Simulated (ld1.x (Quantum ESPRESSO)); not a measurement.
## What one change does to a pseudopotential (Bk, TM)

berkelium (Bk), norm-conserving Troullier–Martins (Kleinman–Bylander form), made with ld1.x (Quantum ESPRESSO) 7.5 (LDA (PZ), scalar-relativistic). Core [Rn], reference 5f9 6d0 7s2 7p0. Waves: 7s (bound): rc 2.45 bohr; 7p (bound, empty): rc 3.85 bohr; 6d (bound, empty): rc 2.60 bohr; 5f (bound): rc 1.55 bohr. Local part: the f channel. Core correction: a·sin(br)/r model core inside 1.35 bohr.

All-electron outer shells of the reference configuration (LDA (PZ), scalar-relativistic, ld1.x):

| shell | level (eV) | outermost node (bohr) | outermost maximum (bohr) |
| --- | --- | --- | --- |
| 6s | -54.72 | 0.70 | 1.21 |
| 6p | -23.93 | 0.80 | 1.47 |
| 7s | -4.14 | 1.59 | 3.28 |
| 5f | -3.73 | 0.39 | 0.89 |
| 6d | -1.08 | 0.96 | 2.43 |
| 7p | -0.95 | 2.08 | 5.08 |

Change: wave 5f (bound): rc 1.55 bohr becomes 5f (bound): rc 1.88 bohr.

Cutoffs: the cutoffs (Ry, on a coarse ladder) from which the occupation-weighted sum of valence levels, in a spherical-Bessel basis at the reference potential, stays within 10 and 1 mRy of its value at 400 Ry; they do not see the model core or the augmentation charge, which bear on the density cutoff. Errors are all-electron minus pseudo energies relative to the spin-unpolarised reference configuration.

**Question.** How do hardness, ghosts and transferability respond?

**Answer.** The potential gets softer (120 Ry and 160 Ry → 100 Ry and 160 Ry); the bound ghosts move from d, p, s to p, s; the errors of the 9 common tests hardly move. A larger radius leaves more room for a smooth pseudo-wave, so fewer plane waves are needed.

```csv
quantity,base,changed
"cutoff, loose",120 Ry,100 Ry
"cutoff, tight",160 Ry,160 Ry
loose cutoff by channel (10 mRy a level),"s 10 Ry, f 100 Ry","s 10 Ry, f 90 Ry"
bound ghosts,"s, p, d","s, p"
"error for 5f9 6d0 7s1 7p0, meV [ΔE 6.79 eV]",-13,-13
"error for 5f9 6d0 7s0 7p0, meV [ΔE 19.23 eV]",-86,-86
"error for 5f8 6d0 7s0 7p0, meV [ΔE 44.08 eV]",-993,-1009
"error for 5f9 6d0 7s1.5 7p0, meV [ΔE 2.72 eV]",-3.6,-3.7
"error for 5f10 6d0 7s0 7p0, meV [ΔE 7.57 eV]",-325,-331
"error for 5f9 6d0.5 7s1.5 7p0, meV [ΔE 1.53 eV]",-2.7,-2.6
"error for 5f8 6d0 7s2 7p0, meV [ΔE 9.50 eV]",-422,-459
"error for 5f9 6d0 7s2 7p0 (spin-polarised), meV [ΔE -3.06 eV]",+1456,+1385
"error for 5f9 6d0 7s1 7p0 (spin-polarised), meV [ΔE 3.40 eV]",+1445,+1374
s: phases at 4.18 bohr within 0.05 rad from the reference energy up to (Ry; the scan ends near 5),1.0,1.1
p: phases at 4.18 bohr within 0.05 rad from the reference energy up to (Ry; the scan ends near 5),1.3,1.7
d: phases at 4.18 bohr within 0.05 rad from the reference energy up to (Ry; the scan ends near 5),1.1,0.9
f: phases at 4.18 bohr within 0.05 rad from the reference energy up to (Ry; the scan ends near 5),3.0,2.8
```

 A true bound ghost makes a file unfit for plane-wave use even where its test errors are small: the radial tests pick states by their node count and pass the ghost by.

Of two timed runs behind this, the shorter took 3.2 s of wall time and the longer 3.3 s, on one thread (processor not recorded).
